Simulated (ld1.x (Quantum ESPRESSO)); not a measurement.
PBE RRKJ dataset for Cr (Z = 24), scalar-relativistic all-electron reference.

Cr, norm-conserving RRKJ (Kleinman–Bylander form), made with ld1.x (Quantum ESPRESSO) 7.5 (PBE, scalar-relativistic). Core [Ne] 3s2, reference 3p6 3d5 4s0 4p0 (charge +1). Waves: 4s (bound, empty): rc 2.00 bohr; 3d (bound): rc 1.05 bohr; 4f channel at 0.05 Ry: rc 1.55 bohr; 3p (bound): rc 1.05 bohr. Local part: the p channel. Core correction: none.

Q: Does this generation succeed?

A: No. ld1.x (Quantum ESPRESSO) 7.5 stopped with "compute_chi: n is too large": the Bessel-function wave could not be built (negative determinant in compute_phi), and the routine for χ then failed on it.

The run behind this lasted 0.09 s of wall time on one thread (processor not recorded).
